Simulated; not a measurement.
Results of a calculation; reference values are marked as such.
Valence configurations of Fl I (all share [Rn]). Code: a radial shooting solver on a logarithmic mesh with Libxc functionals. Model: Dirac Kohn-Sham, BLYP, spin-unpolarised, spherical densities, finite nucleus; open shells fill j = l - 1/2 first; Fermi nuclear charge, rms radius 6.1 fm (estimated from 0.836 A^(1/3) + 0.57 fm). Energies are relative to 5f14 6d10 7s2 7p2; eigenvalues in eV.

valence	E (eV)	e(5f5/2)	e(5f7/2)	e(6d3/2)	e(6d5/2)	e(7p1/2)
5f14 6d10 7s2 7p2	0.000	-98.114	-90.741	-16.878	-12.612	-4.853
5f14 6d10 7s1 7p3	12.205	-101.09	-93.718	-19.646	-15.299	-6.615
5f14 6d10 7p4	25.468	-103.73	-96.353	-22.044	-17.617	-8.076
5f14 6d9 7s2 7p3	12.531	-103.06	-95.680	-20.897	-16.429	-6.959
5f13 6d10 7s2 7p3	94.715	-110.27	-102.73	-22.358	-17.607	-7.084
5f14 6d8 7s2 7p4	27.680	-107.80	-100.41	-24.613	-19.944	-8.803
5f13 6d10 7s1.5 7p3.5	101.63	-111.65	-104.11	-23.623	-18.834	-7.863
5f12 6d10 7s2 7p4	200.36	-122.44	-114.73	-27.728	-22.496	-9.128
5f14 6d8 7s1 7p5	42.857	-110.31	-102.93	-26.834	-22.088	-10.129
5f13.5 6d10 7s1.5 7p3	52.446	-105.65	-98.193	-20.984	-16.435	-6.845

A standard periodic table (an extrapolation for this element) lists [Rn] 5f14 6d10 7s2 7p2 as the ground configuration; this level of theory agrees among the configurations tried. The energies are those of spherical spin-averaged densities, not of single terms.

Timing: 10 timed runs behind this took 0.24 to 0.27 s of wall time each (median 0.25 s), on one thread (processor not recorded).
